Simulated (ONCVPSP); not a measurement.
## Scattering properties, ONCV potential for francium (Fr)

```
Element                 : Fr (Z = 87)
Generator               : ONCVPSP 4.0.1
Type                    : optimised norm-conserving Vanderbilt (ONCV)
Functional              : revPBE
Relativity              : scalar-relativistic
Frozen core             : [Xe] 4f14 5d10
Valence charge          : 9
Reference configuration : 6s2 6p6 7s0.75 7p0.25
Partial waves           : 6s+7s: rc 3.20 bohr, ncon 4, nbas 7, qcut 4.5 1/bohr, 2 projectors; 6p+7p: rc 4.00 bohr, ncon 4, nbas 8, qcut 4.2 1/bohr, 2 projectors; d scattering state at 0.14 Ha: rc 3.20 bohr, ncon 4, nbas 7, qcut 3.2 1/bohr, local
Local potential         : the d channel
Core correction         : Teter function, fcfact 3.5, rcfact 1.5
```

In the d channel the program set the typed energies aside and used 0.050 Ha.

The phase is arctan(r·R′/R) of the radial function R(r), unwrapped; energies in Ha, scanned from -3 to 5 Ha. A pole is an energy at which the radial function vanishes at the test radius. The pseudo phase is shifted by a multiple of π to meet the all-electron one at the reference energy, and phase errors are pseudo minus all-electron; the curves can meet again beyond the range given. Levels narrower than the energy grid can be missing from the lists of poles.

```tsv
channel	radius (bohr)	reference energy (Ha)	poles, all-electron	poles, pseudo	unbroken range about the reference energy with phases within 0.05 rad	phase error 1 Ha above the reference energy (rad)
s	3.25	-0.08	-1.00, 1.45	-1.00, 1.41, 4.03	below 2.2	-0.003
p	4.05	-0.03	-0.42, 1.05, 3.31	-0.42, 1.04, 2.90	below 1.6	-0.004
d	3.25	0.05	-2.13, 0.69, 3.41	0.67, 2.95	-2.1 to 1.1	-0.034
```

Phases in the s channel:

| E (Ha) | all-electron | pseudo |
| --- | --- | --- |
| -2.98 | 1.412 | 1.412 |
| -2.54 | 1.392 | 1.392 |
| -2.10 | 1.362 | 1.362 |
| -1.66 | 1.305 | 1.305 |
| -1.22 | 0.936 | 0.935 |
| -0.78 | -1.787 | -1.787 |
| -0.34 | -2.062 | -2.062 |
| 0.10 | -3.316 | -3.316 |
| 0.54 | -4.406 | -4.408 |
| 0.98 | -4.614 | -4.617 |
| 1.42 | -4.708 | -4.715 |
| 1.86 | -4.783 | -4.802 |
| 2.30 | -4.889 | -4.975 |
| 2.74 | -5.252 | -6.773 |
| 3.18 | -7.290 | -7.671 |
| 3.62 | -7.667 | -7.792 |
| 4.06 | -7.762 | -7.858 |
| 4.50 | -7.810 | -7.934 |
| 4.94 | -7.844 | -8.226 |

Timing: the ONCVPSP run behind this took 6.8 s (wall time) on one thread (processor not recorded). Launch command: `oncvpsp.x < Fr.dat > Fr.out`.
